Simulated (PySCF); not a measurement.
**Electron correlation in Ti (titanium, neutral)**

[Ar] 3d3 4s1, high-spin 5F determinant (an excited configuration). All numbers are calculated (PySCF 2.14, the non-relativistic Hamiltonian (point nucleus), in cc-pVTZ (7s6p4d2f1g, 68 functions)). Frozen: [Ar]; 4 electrons correlated.

```json
{"level": "CCSD", "correlation energy (mhartree)": "-39.49"}
{"level": "(T)", "correlation energy (mhartree)": "-0.89"}
{"level": "CCSD(T)", "correlation energy (mhartree)": "-40.38"}
```

Diagnostics: T1 = 0.020, D1 = 0.0289, largest double amplitude 0.035.

Q: Is a single reference adequate?

A: Yes: T1 lies below 0.03 and no double amplitude reaches 0.07.
